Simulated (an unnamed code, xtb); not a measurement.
One start relaxed at several levels (xtb for GFN2-xTB, else the unnamed code in def2-TZVP; correlated levels with the program's default frozen cores; the unnamed code runs unrestricted): [CCl2]+, start shape: bent 120.

```xyz
3

C     -0.1815    -0.3848    -0.4050
Cl     0.0102     1.3152    -0.8281
Cl     0.1713    -0.9304     1.2331
```
Charge +1, spin multiplicity 2.

CCSD(T) started from a stationary point reached with frozen-core MP2/def2-TZVP. Bonds are judged by distance (1.2 times the sum of covalent radii, 1.32 for bridging hydrogen, 1.5 where pieces are held stiffly; atoms across a flat four-ring of two O, N, S or halogen bridges, and doubly bridged s-block atoms, are not joined).

The multiplicity alone is fixed; the levels may sit in different spatial states.

| level | first stationary point | lowering from it (kcal/mol) | final structure | point group | C–Cl bonds (Å) | lowest mode (cm⁻¹) | rough cost (core-s, shared machine) |
|---|---|---|---|---|---|---|---|
| GFN2-xTB | minimum | 0.0 | same bonds, bent, 140° | C2v | 1.573 | 312 | - |
| MP2 | minimum | 0.0 | same bonds, bent, 136° | C2v | 1.582 | 357 | 90 |
| CCSD(T) | minimum | 0.0 | same bonds, bent, 135° | C2v | 1.595 | 346 | 1000 (from a pre-relaxed start) |

GFN2-xTB: This xTB method has no spin polarisation; the multiplicity only sets the occupations.
MP2, CCSD(T): At the end point <S²> of the reference = 0.77.
